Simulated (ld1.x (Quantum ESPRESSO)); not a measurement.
# Pseudopotential generation for Pr (Z = 59): PAW, BP86, scalar-relativistic.

Input for ld1.x (Quantum ESPRESSO) 7.5:

```
&input
   title='Pr', zed=59., rel=1, dft='BP', iswitch=3,
   config='[Xe] 4f2 5d0 6s0 6p0',
   nld=4, rlderiv=4.00, eminld=-5.0, emaxld=5.0, deld=0.02
 /
 &inputp
   pseudotype=3, lpaw=.true., tm=.true., lloc=-2, rcloc=2.50,
   nlcc=.true., new_core_ps=.true., rcore=1.15,
   which_augfun='BESSEL', rmatch_augfun=1.15,
   file_pseudopw='Pr.UPF', file_wfcaegen='ae.wfc', file_wfcncgen='nc.wfc', file_beta='beta', file_chi='chi', file_wfcusgen='us.wfc'
 /
8
6S  1  0   0.00   0.00  2.10  2.50  0.0
6S  1  0   0.00   1.95  2.10  2.50  0.0
5P  2  1   6.00   0.00  2.20  3.00  0.0
6P  3  1   0.00   0.00  2.20  3.00  0.0
5D  3  2   0.00   0.00  3.50  3.70  0.0
5D  3  2   0.00  -1.40  3.50  3.70  0.0
4F  4  3   2.00   0.00  1.15  1.45  0.0
4F  4  3   0.00  -1.45  1.15  1.45  0.0
 &test
   configts(1)='4f2 5p6 5d0 6s0 6p0'
 /
```

Command:

```bash
ld1.x < Pr.in > Pr.out
```

Output (shortened: banner, matrices, multipoles, cross overlaps and the repeated all-electron block are left out):

```
Program LD1 v.7.5
     --------------------------- All-electron run ----------------------------

     Pr
     scalar relativistic calculation

     atomic number is 59.00
     dft =BP   lsd =0 sic =0 latt =0  beta=0.20 tr2=1.0E-14
     Exchange-correlation= BP
                           (   1   1   1   1   0   0   0)
     mesh =1255 r(mesh) =  99.23220 a.u. xmin = -7.00 dx = 0.01250
     1 Ry =  13.60569312 eV, c = 137.03599908

     n l     nl                  e(Ry)          e(Ha)          e(eV)
     1 0     1S 1( 2.00)     -3076.2197     -1538.1099    -41854.1015
     2 0     2S 1( 2.00)      -496.7614      -248.3807     -6758.7834
     2 1     2P 1( 6.00)      -444.7086      -222.3543     -6050.5687
     3 0     3S 1( 2.00)      -108.9911       -54.4956     -1482.8998
     3 1     3P 1( 6.00)       -92.5068       -46.2534     -1258.6189
     4 0     4S 1( 2.00)       -23.4605       -11.7303      -319.1965
     4 1     4P 1( 6.00)       -18.0636        -9.0318      -245.7676
     3 2     3D 1(10.00)       -69.3627       -34.6813      -943.7272
     5 0     5S 1( 2.00)        -4.8291        -2.4146       -65.7037
     5 1     5P 1( 6.00)        -3.4628        -1.7314       -47.1143
     4 2     4D 1(10.00)       -10.3423        -5.1711      -140.7138
     4 3     4F 1( 2.00)        -2.1975        -1.0987       -29.8980
     5 2     5D 1( 0.00)        -1.7571        -0.8786       -23.9066
     6 0     6S 1( 0.00)        -1.5221        -0.7610       -20.7088
     6 1     6P 1( 0.00)        -1.1763        -0.5882       -16.0046

     final scf error:  8.2E-15 reached in  22 iterations

     Etot =  -18474.715248 Ry,   -9237.357624 Ha, -251361.306199 eV

     Ekin =   19623.075986 Ry,    9811.537993 Ha,  266985.549991 eV
     Encl =  -44697.198186 Ry,  -22348.599093 Ha, -608136.361971 eV
     Eh   =    7031.902388 Ry,    3515.951194 Ha,   95673.905966 eV
     Exc  =    -432.495436 Ry,    -216.247718 Ha,   -5884.400184 eV

     normalization and overlap integrals

     s(1S/1S) =  1.000000  <r> =   0.0241  <r2> =    0.0008  r(max) =   0.0153
     s(2S/2S) =  1.000000  <r> =   0.1031  <r2> =    0.0125  r(max) =   0.0872
     s(2P/2P) =  1.000000  <r> =   0.0905  <r2> =    0.0100  r(max) =   0.0705
     s(3S/3S) =  1.000000  <r> =   0.2723  <r2> =    0.0847  r(max) =   0.2491
     s(3P/3P) =  1.000000  <r> =   0.2705  <r2> =    0.0848  r(max) =   0.2429
     s(4S/4S) =  1.000000  <r> =   0.6213  <r2> =    0.4354  r(max) =   0.5755
     s(4P/4P) =  1.000000  <r> =   0.6576  <r2> =    0.4916  r(max) =   0.6050
     s(3D/3D) =  1.000000  <r> =   0.2475  <r2> =    0.0722  r(max) =   0.2014
     s(5S/5S) =  1.000000  <r> =   1.4673  <r2> =    2.4126  r(max) =   1.3297
     s(5P/5P) =  1.000000  <r> =   1.6770  <r2> =    3.1656  r(max) =   1.4880
     s(4D/4D) =  1.000000  <r> =   0.7229  <r2> =    0.6058  r(max) =   0.6360
     s(4F/4F) =  1.000000  <r> =   1.0121  <r2> =    1.3131  r(max) =   0.6770
     s(5D/5D) =  1.000000  <r> =   2.2811  <r2> =    5.9331  r(max) =   1.9591
     s(6S/6S) =  1.000000  <r> =   3.3233  <r2> =   12.3187  r(max) =   3.0724
     s(6P/6P) =  1.000000  <r> =   3.9349  <r2> =   17.2758  r(max) =   3.6600

     ------------------------ End of All-electron run ------------------------

     --------------------- Generating PAW atomic setup --------------------

      Generating local potential from pseudized AE potential:
      Matching radius rcloc =   2.5000
      Enforcing V''(0)=0 (lloc=-2)

      Local pseudo, rcloc= 2.515 Estimated cut-off energy=     4.75 Ry

      Computing core charge for nlcc:

       r > 1.16 : true rho core
      Core charge pseudized with two Bessel functions
      Integrated core pseudo-charge :  17.57
      Wfc-us  6S rcutus= 2.515  Estimated cut-off energy=    18.41 Ry
      Wfc-us  6S rcutus= 2.515  Estimated cut-off energy=    10.20 Ry
      Wfc-us  5P rcutus= 2.997  Estimated cut-off energy=     9.88 Ry
      Wfc-us  6P rcutus= 2.997  Estimated cut-off energy=     7.64 Ry
      Wfc-us  5D rcutus= 3.660  Estimated cut-off energy=     9.12 Ry
      Wfc-us  5D rcutus= 3.660  Estimated cut-off energy=    14.51 Ry
      Wfc-us  4F rcutus= 1.451  Estimated cut-off energy=    75.19 Ry
      Wfc-us  4F rcutus= 1.451  Estimated cut-off energy=    84.84 Ry

     Required augmentation: BESSEL   radius:    1.150000
     Suggested rho cutoff for augmentation: 115.11 Ry

     Estimated PAW energy = -480.341492 Ryd

     ------------------- End of pseudopotential generation -------------------

     Computing logarithmic derivative in   4.01980

       Warning: n=1, l=0 expected 0 nodes, found 1
       Setting wfc to zero for this iteration
       (This warning will only be printed once per wavefunction)

       Zero norm: self consistency problem; state:  4 (l=  0, j=0.0)
     Computing logarithmic derivative in   4.01980
     Computing the partial wave expansion
     R is outside the sphere for l=    0 j= 0.00
     R is outside the sphere for l=    0 j= 0.00
     R is outside the sphere for l=    1 j= 0.00
     R is outside the sphere for l=    1 j= 0.00
     R is outside the sphere for l=    2 j= 0.00
     R is outside the sphere for l=    2 j= 0.00
     R is outside the sphere for l=    3 j= 0.00
     R is outside the sphere for l=    3 j= 0.00

     ---------------------- Testing the pseudopotential ----------------------

     Pr
     scalar relativistic calculation

     atomic number is 59.00   valence charge is 11.00
     dft = SLA  PZ   B88  P86   lsd =0 sic =0 latt =0  beta=0.20 tr2=1.0E-14
     mesh =1255 r(mesh) =  99.23220 xmin = -7.00 dx = 0.01250

     n l     nl             e AE (Ry)        e PS (Ry)    De AE-PS (Ry)
     4 3     4F   1( 2.00)       -2.19746       -2.19746       -0.00000
     2 1     5P   1( 6.00)       -3.46284       -3.46284       -0.00000
     3 2     5D   1( 0.00)       -1.75710       -1.75710       -0.00000
     1 0     6S   1( 0.00)       -1.52207       -1.52207        0.00000
     3 1     6P   1( 0.00)       -1.17632       -1.17632       -0.00000

     eps = 4.8E-15  iter =  3

     Etot =  -18474.715248 Ry,   -9237.357624 Ha, -251361.306199 eV
     Etotps =  -480.341491 Ry,    -240.170746 Ha,   -6535.378927 eV

     Ekin =     136.526477 Ry,      68.263238 Ha,    1857.537345 eV
     Encl =    -222.459974 Ry,    -111.229987 Ha,   -3026.722140 eV
     Ehrt =      38.087443 Ry,      19.043721 Ha,     518.206057 eV
     Ecxc =    -432.495437 Ry,    -216.247718 Ha,   -5884.400190 eV
     (Ecc =     -40.656167 Ry,     -20.328084 Ha,    -553.155335 eV)

     ---------------------- End of pseudopotential test ----------------------
```

Note: ghost state, extra bound levels that the all-electron valence spectrum of the same l lacks: s at -56.5 eV. A true bound ghost makes a file unfit for plane-wave use.

Generation and configuration tests took about 2 s on one core of a shared server CPU.

Transferability test of the new file with ld1.x, input:

```
&input
   title='Pr', zed=59., rel=1, dft='BP', iswitch=2,
   config='[Xe] 4f2 5d0 6s0 6p0'
 /
 &test
   file_pseudo='Pr.UPF', nconf=8,
   configts(1)='4f2 5p6 5d0 6s0 6p0',
   configts(2)='4f3 5p6 5d0 6s2 6p0',
   configts(3)='4f3 5p6 5d0 6s1 6p0',
   configts(4)='4f3 5p6 5d0 6s0 6p0',
   configts(5)='4f3 5p6 5d0.5 6s1.5 6p0',
   configts(6)='4f3 5p6 5d0 6s0 6p2',
   configts(7)='4f3 5p6 5d1 6s1 6p0',
   configts(8)='4f2 5p6 5d1 6s1 6p0'
 /
```

```bash
ld1.x < Pr.test.in > Pr.test.out
```

Pseudopotential blocks of its output, shortened (energy terms left out; the distinct warnings before each block abridged to one line each):

```
     Warning: n=1, l=0 expected 0 nodes, found 1
     ---------------------- Testing the pseudopotential ----------------------

     n l     nl             e AE (Ry)        e PS (Ry)    De AE-PS (Ry)
     4 3     4F   1( 2.00)       -2.19746       -2.19746       -0.00000
     2 1     5P   1( 6.00)       -3.46284       -3.46284       -0.00000
     3 2     5D   1( 0.00)       -1.75710       -1.75710       -0.00000
     1 0     6S   1( 0.00)       -1.52207       -1.52207        0.00000
     3 1     6P   1( 0.00)       -1.17632       -1.17632       -0.00000

     eps = 4.7E-15  iter =  3

     Etot =  -18474.715248 Ry,   -9237.357624 Ha, -251361.306200 eV
     Etotps =  -480.341491 Ry,    -240.170746 Ha,   -6535.378927 eV

     ---------------------- End of pseudopotential test ----------------------
```

The test run then stopped with an error in new_paw_hamiltonian: “negative rho”.
